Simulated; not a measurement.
Input (wB97X/def2-TZVPD):

Input:
```yaml
crystal:
  periodic: [false, false, false]
  atoms:
    - {symbol: Li, position_ang: [-0.00000000, -0.00000000, -1.81701305]}
    - {symbol: Cl, position_ang: [0.00000000, 0.00000000, 0.32064936]}
basis:
  gaussian:
    orbitals: def2-TZVPD
hamiltonian:
  xc: {name: wB97X}
total_charge: -1
magnetization: {spin_polarized: true, initial_magnetization: 1}
```

End of the output:

```
WARN dft: RAYON_NUM_THREADS=1 ignored (pool sized by the plan → 1); use --threads N
Functional definition: wB97X
integrals: 0.02 GiB planned
454 factors; their error is unknown
integrals: 0.05 GiB planned
143 factors; integrals over basis functions are off by at most 4.7e-5 eV
mean field: 0.25 GiB planned
mean field evaluation 1: about -12729.0442 eV, gradient 1.4e1 eV
mean field evaluation 2: about -12729.6851 eV, gradient 1.1e1 eV
mean field evaluation 4: about -12730.0908 eV, gradient 6.1e-1 eV
mean field evaluation 8: about -12730.1269 eV, gradient 6.3e-2 eV
mean field evaluation 16: about -12730.1271 eV, gradient 3.9e-4 eV
mean field -12730.12709682 eV, -467.8235420179 hartree, gradient 2.7e-5 eV, S^2 0.750479; 1 other end points of the search recorded, 0 dependent functions left out
reference -12730.12712431 eV, -467.8235430282 hartree; 11, 10 occupied and 52, 53 virtual orbitals, 454 factors
Total energy: -12730.12712431 eV, -467.8235430282 hartree
```
